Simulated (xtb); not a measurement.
xtb input (GFN2-xTB):

```bash
xtb mol.xyz --gfn 2 --sp --chrg 0 --uhf 1
```
mol.xyz:
```
19

C      1.44481830     1.47213050     0.11180161
N      1.05114185     0.24173269     0.58734815
C      1.90022018    -0.42155279     1.57043572
C      0.04897593    -0.53578782     0.00304055
O      0.07660562    -1.75465207     0.08622502
N     -0.91960809     0.14969349    -0.70777373
C     -1.56418410     1.33707625    -0.15851492
C     -1.81061923    -0.68034518    -1.50335204
H      1.05707365     1.81628963    -0.83050742
H      2.28955846     1.94174646     0.58518564
H      1.33132520    -1.19436104     2.07730205
H      2.24392247     0.31993229     2.29133451
H      2.76555914    -0.88615791     1.09213036
H     -2.48229143     1.06152145     0.37429914
H     -1.83025914     2.02395239    -0.96458158
H     -0.90363301     1.85504909     0.52863480
H     -1.24368417    -1.46930764    -1.98855857
H     -2.28447353    -0.05331889    -2.25983246
H     -2.59194510    -1.14723819    -0.89269291
```

Output:

```
-----------------------------------------------------------
     |                   =====================                   |
     |                           x T B                           |
     |                   =====================                   |
     |                         S. Grimme                         |
     |          Mulliken Center for Theoretical Chemistry        |
     |                    University of Bonn                     |
      -----------------------------------------------------------

   xtb is free software: you can redistribute it and/or modify it under
   the terms of the GNU Lesser General Public License as published by
   the Free Software Foundation, either version 3 of the License, or
   (at your option) any later version.

   xtb is distributed in the hope that it will be useful,
   but WITHOUT ANY WARRANTY; without even the implied warranty of
   MERCHANTABILITY or FITNESS FOR A PARTICULAR PURPOSE.  See the
   GNU Lesser General Public License for more details.

   Cite this work as:
   * C. Bannwarth, E. Caldeweyher, S. Ehlert, A. Hansen, P. Pracht,
     J. Seibert, S. Spicher, S. Grimme, WIREs Comput. Mol. Sci., 2020, 11,
     e01493. DOI: 10.1002/wcms.1493

   for GFN2-xTB:
   * C. Bannwarth, S. Ehlert and S. Grimme., J. Chem. Theory Comput., 2019,
     15, 1652-1671. DOI: 10.1021/acs.jctc.8b01176
   for GFN1-xTB:
   * S. Grimme, C. Bannwarth, P. Shushkov, J. Chem. Theory Comput., 2017,
     13, 1989-2009. DOI: 10.1021/acs.jctc.7b00118
   for GFN0-xTB:
   * P. Pracht, E. Caldeweyher, S. Ehlert, S. Grimme, ChemRxiv, 2019, preprint.
     DOI: 10.26434/chemrxiv.8326202.v1
   for GFN-FF:
   * S. Spicher and S. Grimme, Angew. Chem. Int. Ed., 2020, 59, 15665-15673.
     DOI: 10.1002/anie.202004239

   for ALPB and GBSA implicit solvation:
   * S. Ehlert, M. Stahn, S. Spicher, S. Grimme, J. Chem. Theory Comput.,
     2021, 17, 4250-4261. DOI: 10.1021/acs.jctc.1c00471

   for ddCOSMO and CPCM-X implicit solvation:
   * M. Stahn, S. Ehlert, S. Grimme, J. Phys. Chem. A,
     2023, XX, XXXX-XXXX. DOI: 10.1021/acs.jpca.3c04382

   for DFT-D4:
   * E. Caldeweyher, C. Bannwarth and S. Grimme, J. Chem. Phys., 2017,
     147, 034112. DOI: 10.1063/1.4993215
   * E. Caldeweyher, S. Ehlert, A. Hansen, H. Neugebauer, S. Spicher,
     C. Bannwarth and S. Grimme, J. Chem. Phys., 2019, 150, 154122.
     DOI: 10.1063/1.5090222
   * E. Caldeweyher, J.-M. Mewes, S. Ehlert and S. Grimme, Phys. Chem. Chem. Phys.
     2020, 22, 8499-8512. DOI: 10.1039/D0CP00502A

   for sTDA-xTB:
   * S. Grimme and C. Bannwarth, J. Chem. Phys., 2016, 145, 054103.
     DOI: 10.1063/1.4959605

   in the mass-spec context:
   * V. Asgeirsson, C. Bauer and S. Grimme, Chem. Sci., 2017, 8, 4879.
[...]
       ...           ...                  ...                  ...
        12        2.0000           -0.5216004             -14.1935
        13        2.0000           -0.5135991             -13.9757
        14        2.0000           -0.5032415             -13.6939
        15        2.0000           -0.4882887             -13.2870
        16        2.0000           -0.4821046             -13.1187
        17        2.0000           -0.4796415             -13.0517
        18        2.0000           -0.4720444             -12.8450
        19        2.0000           -0.4655451             -12.6681
        20        2.0000           -0.4640403             -12.6272
        21        2.0000           -0.4286518             -11.6642
        22        2.0000           -0.3993652             -10.8673
        23        2.0000           -0.3772593             -10.2657
        24        1.0000           -0.2859356              -7.7807 (HOMO)
        25                         -0.1855896              -5.0502 (LUMO)
        26                         -0.0156027              -0.4246
        27                          0.0353696               0.9625
        28                          0.0979568               2.6655
        29                          0.1135264               3.0892
        30                          0.1287341               3.5030
        31                          0.1407905               3.8311
        32                          0.1532760               4.1709
        33                          0.1786634               4.8617
        34                          0.1843677               5.0169
        35                          0.1983477               5.3973
       ...                                ...                  ...
        43                          0.6188405              16.8395
      -------------------------------------------------------------
                  HL-Gap            0.1003460 Eh            2.7306 eV
             Fermi-level           -0.2836801 Eh           -7.7193 eV

     #   Z          covCN         q      C6AA      α(0)
     1   6 C        2.781    -0.106    30.664     9.070
     2   7 N        2.732    -0.050    22.209     6.999
     3   6 C        3.703    -0.045    21.534     6.635
     4   6 C        2.717     0.300    21.905     7.661
     5   8 O        0.858    -0.467    23.076     6.441
     6   7 N        2.729    -0.136    23.942     7.267
     7   6 C        3.696    -0.043    21.516     6.636
     8   6 C        3.708    -0.036    21.357     6.606
     9   1 H        0.926     0.044     2.398     2.422
    10   1 H        0.926     0.039     2.464     2.455
    11   1 H        0.925     0.076     2.017     2.221
    12   1 H        0.925     0.057     2.233     2.337
    13   1 H        0.924     0.061     2.183     2.311
    14   1 H        0.924     0.040     2.446     2.446
    15   1 H        0.924     0.049     2.333     2.389
    16   1 H        0.925     0.060     2.202     2.321
    17   1 H        0.925     0.069     2.097     2.264
    18   1 H        0.924     0.046     2.372     2.409
    19   1 H        0.924     0.042     2.427     2.436

 Mol. C6AA /au·bohr⁶  :       3029.435381
 Mol. C8AA /au·bohr⁸  :      64368.272311
 Mol. α(0) /au        :         83.323992

Wiberg/Mayer (AO) data.
largest (>0.10) Wiberg bond orders for each atom

 ---------------------------------------------------------------------------
     #   Z sym  total        # sym  WBO       # sym  WBO       # sym  WBO
 ---------------------------------------------------------------------------
     1   6 C    3.469 --     2 N    1.311    10 H    0.979     9 H    0.978
     2   7 N    3.577 --     1 C    1.311     4 C    1.097     3 C    0.992
                             5 O    0.116
     3   6 C    3.965 --     2 N    0.992    12 H    0.979    11 H    0.979
                            13 H    0.972
     4   6 C    3.958 --     5 O    1.604     6 N    1.131     2 N    1.097
     5   8 O    1.970 --     4 C    1.604     6 N    0.142     2 N    0.116
     6   7 N    3.366 --     4 C    1.131     8 C    1.001     7 C    0.995
                             5 O    0.142
     7   6 C    3.974 --     6 N    0.995    15 H    0.981    14 H    0.976
                            16 H    0.976
     8   6 C    3.972 --     6 N    1.001    18 H    0.982    17 H    0.980
                            19 H    0.975
     9   1 H    0.998 --     1 C    0.978
    10   1 H    0.998 --     1 C    0.979
    11   1 H    0.994 --     3 C    0.979
    12   1 H    0.996 --     3 C    0.979
    13   1 H    0.996 --     3 C    0.972
    14   1 H    0.998 --     7 C    0.976
    15   1 H    0.998 --     7 C    0.981
    16   1 H    0.996 --     7 C    0.976
    17   1 H    0.995 --     8 C    0.980
    18   1 H    0.998 --     8 C    0.982
    19   1 H    0.998 --     8 C    0.975
 ---------------------------------------------------------------------------
Note: The following floating-point exceptions are signalling: IEEE_UNDERFLOW_FLAG IEEE_DENORMAL
normal termination of xtb

Topologies differ in total number of bonds
Writing topology from bond orders to xtbtopo.mol

molecular dipole:
                 x           y           z       tot (Debye)
 q only:       -0.119       1.106       0.132
   full:       -0.144       1.231       0.171       3.181
molecular quadrupole (traceless):
                xx          xy          yy          xz          yz          zz
 q only:        4.315      -1.016      -6.585       4.537       0.333       2.269
  q+dip:        6.100      -0.404      -8.773       4.100       0.091       2.673
   full:        5.954      -0.692      -8.789       3.936       0.368       2.835

           -------------------------------------------------
          | TOTAL ENERGY              -26.181854687243 Eh   |
          | GRADIENT NORM               0.016860766132 Eh/α |
          | HOMO-LUMO GAP               2.730553501066 eV   |
           -------------------------------------------------

------------------------------------------------------------------------
------------------------------------------------------------------------
 total:
 SCF:
```
